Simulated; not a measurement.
Question: Calculated with a radial shooting solver on a logarithmic mesh with Libxc functionals: scalar-relativistic Kohn-Sham, exchange-only LDA, spin-unpolarised, spherical densities, finite nucleus; Fermi nuclear charge, rms radius of each element as measured or else 0.836 A^(1/3) + 0.57 fm. Response by self-consistent Sternheimer equations with the Hartree and adiabatic exchange-only LDA kernel, the relativistic mass of each level held fixed and spin-orbit coupling left out. For heavy and open-shell atoms this level of theory can miss by tens of per cent. Rank Ac, Sr, Ta, Au3+, Tc+, At+, Se+, Lr, Md+, Yb+ (NIST ground configurations) by static dipole polarisability, largest first.

Answer: Lr 248.4, Ac 215.9, Sr 196.7, Ta 86.03, Yb+ 55.57, Md+ 45.76, Tc+ 35.89, At+ 25.78, Se+ 15.44, Au3+ 6.301 bohr^3.

Cost: 10 timed runs behind this needed 0.35 to 1.1 s of wall time each (median 0.72 s), on one thread (processor not recorded).
